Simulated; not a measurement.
All-electron atom: Fl I in [Rn] 5f14 6d10 7s2 7p2 (a chosen configuration; the ground configuration is not known).

Calculated with a radial shooting solver on a logarithmic mesh with Libxc functionals: Dirac Kohn-Sham, PW91, spin-unpolarised, spherical densities, point nucleus; open shells fill j = l - 1/2 first.

Energy parts (hartree):
part                        energy
total                  -49964.8454
kinetic                 75271.9631
electron-nucleus      -142142.9126
Hartree                 17643.4610
exchange-correlation     -737.3570

Orbitals (lengths in bohr, moments of r in powers of bohr; r(90%) holds 90 % of the orbital's charge):
orbital  occ.  eigenvalue (hartree)  r(90%)       <r>
1s1/2       2             -7459.592  0.0180  0.009360
2s1/2       2             -1530.239  0.0626   0.03848
2p1/2       2             -1481.608  0.0527   0.02982
2p3/2       4             -1036.575  0.0713   0.04370
3s1/2       2             -411.2469   0.153    0.1026
3p1/2       2             -390.0388   0.146   0.09505
3p3/2       4             -281.9794   0.180    0.1198
3d3/2       4             -253.0823   0.159    0.1020
3d5/2       6             -235.2410   0.167    0.1086
4s1/2       2             -118.4518   0.317    0.2206
4p1/2       2             -108.5242   0.315    0.2167
4p3/2       4             -77.55343   0.377    0.2616
4d3/2       4             -63.44486   0.373    0.2528
4d5/2       6             -58.59655   0.389    0.2644
4f5/2       6             -40.10614   0.370    0.2435
4f7/2       8             -38.67158   0.377    0.2489
5s1/2       2             -31.25686   0.613    0.4355
5p1/2       2             -26.88794   0.628    0.4431
5p3/2       4             -17.90851   0.750    0.5304
5d3/2       4             -11.93299   0.804    0.5585
5d5/2       6             -10.69162   0.840    0.5839
6s1/2       2              -5.89559    1.24    0.8806
6p1/2       2              -4.30861    1.33    0.9386
5f5/2       6              -3.60560   1.000    0.6670
5f7/2       8              -3.33508    1.02    0.6828
6p3/2       4              -2.35773    1.66     1.168
6d3/2       4              -0.62354    2.23     1.499
7s1/2       2              -0.49723    3.20     2.194
6d5/2       6              -0.46738    2.44     1.620
7p1/2       2              -0.18273    4.29     2.818
7p3/2       0              -0.05322    7.03     4.464

The highest occupied level is 7p1/2 at -4.972 eV. Summed over all electrons, <r^2> = 83.58 bohr^2, which gives a Langevin (diamagnetic) susceptibility term of -66.2 x 10^-6 cm^3/mol.

Cost: the run behind this took 0.24 s of wall time on one thread (processor not recorded).
